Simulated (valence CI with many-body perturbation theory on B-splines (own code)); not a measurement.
**Run record, Ts⁸⁶⁺**

Calculated by configuration interaction combined with many-body perturbation theory (CI+MBPT): three valence electrons over a frozen Dirac-Fock core [Ar] 3d10, a basis of 6 s, 6 p, 5 d, 3 f, 1 g functions for each j, with the one-electron correlation potential Σ1 (screened to all orders), the two-electron term Σ2, the three-electron term Σ3, Breit, model QED; selected single and double excitations, second order for the rest, scaled by the run's own slope (own B-spline code, finite nucleus).

Command, and the settings that its task file holds:

```sh
python run_cv.py task.json out
```

```
atom Ts  Z=117  mass_number=294  rms_radius_fm=6.1289
core [Ar] 3d10
valence 4s2 4p1
avg = 1
basis = S
breit = 1
cap = 10000
capref = 1200
cscale = 1
de = 0.0
dress = 0
eps = 2e-08
extrap = 1
h = 0.27
hh = 1
l2 = 3
lcore = 6
maxit = 60
n2 = 5
natural = 1
nlev = 21
nno = [3, 3, 3, 2, 1]
nroot = 26
nsp = [3, 3, 2, 1, 0]
pt2 = 1
qed = 1
rpa = 1
s1 = 2
s2 = 1
s3 = 1
screen = 1
tol = 2e-05
whole = 1
```

It took 11 s on 1 thread of AMD EPYC 9R45 96-Core Processor (Zen 5), with other jobs on the host.

Log. The first blocks belong to the next ion, which gives the ionisation energy. Fields: 2J, parity (1 odd), roots, reference size, generating configurations, candidates as configurations/state functions, variational space P, stored matrix elements, Davidson steps; e2 is the range of second-order energies in hartree. The first line gives the box (bohr), its intervals, the orbitals and the steps of their self-consistent field. Window is the range of levels sought, series limit the energy at which the first omitted orbital would enter, core excitation an estimate of the first excitation out of the core, left out the lowest levels not solved, and shifts from estimates the range by which levels moved from their first estimate, all in cm⁻¹.

```
rmax 1.3 intervals 53 orbitals 36 references ['4s2 4p', '4s2 4d', '4s 4p2', '4s2 4f', '4s 4p 4d'] scf 2 t 0.5
2J=0 par=0 roots 2 ref 15 generators 2 cand 92/92 P 106/106 nnz 0 it 0
2J=0 par=0 roots 2 ref 15 generators 2 cand 1/1 P 107/107 nnz 0 it 0
   second order: generators 4 cand 0/0 e2 -0.00000 -0.00000
reference levels 443, estimated 46, window 18120678 1/cm; series limit 37062540, core excitation 34873376
2J=1 par=1 roots 3 ref 33 generators 6 cand 383/559 P 832/1246 nnz 0 it 0
2J=1 par=1 roots 3 ref 33 generators 8 cand 538/801 P 931/1375 nnz 0 it 4
   second order: generators 11 cand 594/907 e2 -0.00000 -0.00000
2J=1 par=0 roots 3 ref 36 generators 4 cand 345/506 P 657/956 nnz 0 it 0
2J=1 par=0 roots 3 ref 36 generators 7 cand 507/759 P 756/1093 nnz 0 it 0
   second order: generators 9 cand 578/887 e2 -0.00000 -0.00000
2J=3 par=1 roots 6 ref 53 generators 7 cand 352/778 P 1119/2309 nnz 0 it 4
2J=3 par=1 roots 6 ref 53 generators 10 cand 502/1116 P 1201/2492 nnz 0 it 4
   second order: generators 17 cand 630/1393 e2 -0.00000 -0.00000
2J=3 par=0 roots 6 ref 54 generators 6 cand 499/1077 P 998/2052 nnz 0 it 4
2J=3 par=0 roots 6 ref 54 generators 11 cand 618/1367 P 1108/2283 nnz 0 it 4
   second order: generators 16 cand 708/1593 e2 -0.00001 -0.00000
2J=5 par=0 roots 6 ref 56 generators 5 cand 615/1720 P 1129/2563 nnz 1e+06 it 4
2J=5 par=0 roots 6 ref 56 generators 9 cand 727/1877 P 1243/2889 nnz 1.3e+06 it 5
   second order: generators 16 cand 613/1551 e2 -0.00000 -0.00000
2J=5 par=1 roots 5 ref 49 generators 4 cand 505/1342 P 1120/2523 nnz 1e+06 it 4
2J=5 par=1 roots 5 ref 49 generators 6 cand 506/1285 P 1195/2718 nnz 1.2e+06 it 4
   second order: generators 16 cand 871/2266 e2 -0.00000 -0.00000
2J=7 par=1 roots 3 ref 36 generators 3 cand 422/1148 P 838/1784 nnz 0 it 4
2J=7 par=1 roots 3 ref 36 generators 6 cand 618/1623 P 901/1942 nnz 0 it 4
   second order: generators 10 cand 780/2092 e2 -0.00000 -0.00000
2J=7 par=0 roots 2 ref 43 generators 2 cand 375/1021 P 699/1594 nnz 0 it 3
2J=7 par=0 roots 2 ref 43 generators 5 cand 736/1798 P 808/1892 nnz 0 it 4
   second order: generators 7 cand 857/2108 e2 -0.00000 -0.00000
2J=9 par=0 roots 1 ref 31 generators 1 cand 218/532 P 426/923 nnz 0 it 0
2J=9 par=0 roots 1 ref 31 generators 3 cand 744/1634 P 525/1115 nnz 0 it 0
   second order: generators 6 cand 885/2130 e2 -0.00000 -0.00000
left out: unestimated 26282010, estimated 19455685, shifts from estimates -6 to 1
operators 0.9
```

The Davidson iterations converged. The settings are bad on purpose, so the numbers may not be properties of the ion.

The last digits are not significant, and no measured levels were compared; by estimate large intervals hold to a few tenths of a per cent, small ones and those within an open d or f shell to about a per cent. The start configuration was taken from a lighter ion of the sequence.

```yaml
Valence_energy: -1009.128 hartree
Ionisation_energy: 8898.2 eV
Reference_configurations_for_the_orbitals: 4s2 4p, 4s2 4d, 4s 4p2, 4s2 4f, 4s 4p 4d
Radial_orbitals: 36
Box_radius: 1.317 bohr
Largest_variational_space: 2889
Lowest_levels: (4s^2 4p1/2) J=1/2 0.0, (4s 4p1/2^2) J=1/2 220.9, (4s^2 4p3/2) J=3/2 1262.2, (4s 4p1/2 4p3/2) J=3/2 [a] 1454.4, (4s 4p1/2 4p3/2) J=5/2 1471.7, (4s 4p1/2 4p3/2) J=3/2 [b] 1491.9, (4s 4p1/2 4p3/2) J=1/2 1495.1, (4s^2 4d3/2) J=3/2 1590.8, (4p1/2^2 4p3/2) J=3/2 1712.5, (4s 4p1/2 4d3/2) J=3/2 [a] 1766.3, (4s 4p1/2 4d3/2) J=5/2 1783.7, (4s^2 4d5/2) J=5/2 1802.3, (4s 4p1/2 4d3/2) J=1/2 1808.3, (4s 4p1/2 4d3/2) J=3/2 [b] 1813.6 eV
```

Levels are named by their leading jj configuration (3d3/2^4 stands for four electrons in 3d with j = 3/2), which in mixed levels can hold well under half, so a name can repeat and another be missing. Letters in brackets count levels of one name in rising energy.
